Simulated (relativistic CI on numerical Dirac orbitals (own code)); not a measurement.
# Forbidden transitions in Ds69+

Computed by Dirac-Coulomb-Breit CI, orbitals from a KLI potential per configuration, a model potential for QED, unscaled Slater integrals (own radial code, finite nucleus).

Configurations in the expansion (outside the closed core [Ar] 3d10): 4s2.4p6.4d5, 4s2.4p6.4d4.4f, 4s2.4p5.4d6, 4s.4p6.4d5.4f, 4p6.4d7, 4p5.4d8, 4s2.4p6.4d3.5s2, 4s2.4p6.4d2.4f.5s2, 4s.4p6.4d3.4f.5s2. Double excitations out of closed p, d and f shells are left out; levels of such configurations are missing from the list, as are those of other unlisted configurations, and high levels can miss mixing partners.

```csv
λ vac (Å),Lower,Upper,Type,A (s⁻¹),E lower (eV),E upper (eV)
80.826,4s2.4p6.4d5 6S_5/2 [2],4s2.4p6.4d5 4P_3/2 [17],M1,1.32e+07,133.106,286.502
81.064,4s2.4p6.4d5 4G_7/2 [3],4s2.4p6.4d5 4F_5/2 [21],M1,1.06e+07,141.097,294.043
81.861,4s2.4p6.4d5 4D_3/2 [5],4s2.4p6.4d5 4F_5/2 [21],M1,5.51e+06,142.587,294.043
82.640,4s2.4p6.4d5 4G_7/2 [3],4s2.4p6.4d5 2H_9/2 [19],M1,4.85e+06,141.097,291.126
83.349,4s2.4p6.4d5 2H_11/2 [4],4s2.4p6.4d5 2H_9/2 [19],M1,6.31e+06,142.373,291.126
84.394,4s2.4p6.4d5 2F_7/2 [8],4s2.4p6.4d5 2G_7/2 [24],M1,7.50e+06,152.295,299.206
84.405,4s2.4p6.4d5 6S_5/2 [2],4s2.4p6.4d5 4D_7/2 [12],M1,9.03e+06,133.106,279.998
84.669,4s2.4p6.4d5 2G_9/2 [6],4s2.4p6.4d5 2G_7/2 [20],M1,6.34e+06,146.485,292.919
84.924,4s2.4p6.4d5 4G_7/2 [3],4s2.4p6.4d5 2F_5/2 [18],M1,1.11e+07,141.097,287.092
85.718,4s2.4p6.4d5 2G_9/2 [6],4s2.4p6.4d5 2H_9/2 [19],M1,1.94e+07,146.485,291.126
85.762,4s2.4p6.4d5 2D_5/2 [7],4s2.4p6.4d5 2D_3/2 [22],M1,9.71e+06,149.592,294.160
85.799,4s2.4p6.4d5 4D_3/2 [5],4s2.4p6.4d5 2F_5/2 [18],M1,4.63e+06,142.587,287.092
86.151,4s2.4p6.4d5 4D_3/2 [5],4s2.4p6.4d5 4P_3/2 [17],M1,2.76e+07,142.587,286.502
86.851,4s2.4p6.4d5 4D_3/2 [5],4s2.4p6.4d5 4D_1/2 [16],M1,3.12e+07,142.587,285.342
86.954,4s2.4p6.4d5 2D_5/2 [1],4s2.4p6.4d5 4D_3/2 [5],M1,2.96e+07,0.000,142.587
87.220,4s2.4p6.4d5 2H_11/2 [4],4s2.4p6.4d5 2I_13/2 [15],M1,4.66e+06,142.373,284.524
87.468,4s2.4p6.4d5 2F_7/2 [8],4s2.4p6.4d5 4F_5/2 [21],M1,1.20e+07,152.295,294.043
87.872,4s2.4p6.4d5 2D_5/2 [1],4s2.4p6.4d5 4G_7/2 [3],M1,1.47e+07,0.000,141.097
88.098,4s2.4p6.4d5 4G_7/2 [3],4s2.4p6.4d5 4G_9/2 [14],M1,1.27e+07,141.097,281.831
88.542,4s2.4p6.4d5 6S_5/2 [2],4s2.4p6.4d5 6S_5/2 [11],M1,5.54e+07,133.106,273.134
88.904,4s2.4p6.4d5 2H_11/2 [4],4s2.4p6.4d5 4G_9/2 [14],M1,8.10e+06,142.373,281.831
89.261,4s2.4p6.4d5 4G_7/2 [3],4s2.4p6.4d5 4D_7/2 [12],M1,1.31e+07,141.097,279.998
89.762,4s2.4p6.4d5 2H_11/2 [4],4s2.4p6.4d5 4G_11/2 [13],M1,2.08e+07,142.373,280.499
90.171,4s2.4p6.4d5 2D_5/2 [7],4s2.4p6.4d5 2F_5/2 [18],M1,1.15e+07,149.592,287.092
90.559,4s2.4p6.4d5 2D_5/2 [7],4s2.4p6.4d5 4P_3/2 [17],M1,9.47e+06,149.592,286.502
92.516,4s2.4p6.4d5 2G_9/2 [6],4s2.4p6.4d5 4G_11/2 [13],M1,3.54e+06,146.485,280.499
92.863,4s2.4p6.4d5 2G_9/2 [6],4s2.4p6.4d5 4D_7/2 [12],M1,8.18e+06,146.485,279.998
93.147,4s2.4p6.4d5 2D_5/2 [1],4s2.4p6.4d5 6S_5/2 [2],M1,3.44e+07,0.000,133.106
95.076,4s2.4p6.4d5 2D_5/2 [7],4s2.4p6.4d5 4D_7/2 [12],M1,5.89e+06,149.592,279.998
97.172,4s2.4p6.4d5 2D_3/2 [10],4s2.4p6.4d5 4F_5/2 [21],M1,9.20e+06,166.450,294.043
```

Terms are leading LS components. Brackets give the number of a level in order of energy, since labels repeat. The list gives strong lines, with weight on those to low levels, among the lowest 200 of 1946 levels, so that lines to higher ones, which can be the strongest, are missing. Levels whose partners in the same complex of configurations lie outside the list can be far off, and so can their lines. Rates are taken at the computed energies, electric ones in the length gauge.

At this charge energies of transitions that change n are usually good to better than 1 %, and those within a shell (Δn = 0) to a few per cent.

LS names give the leading component of a level, which can be under half, so a name can repeat, a term be missing and a line seem to break the LS rules.

The run behind this needed 1.9 s of wall time on one thread of Arm Neoverse N1. The host was shared, so the time is rough.
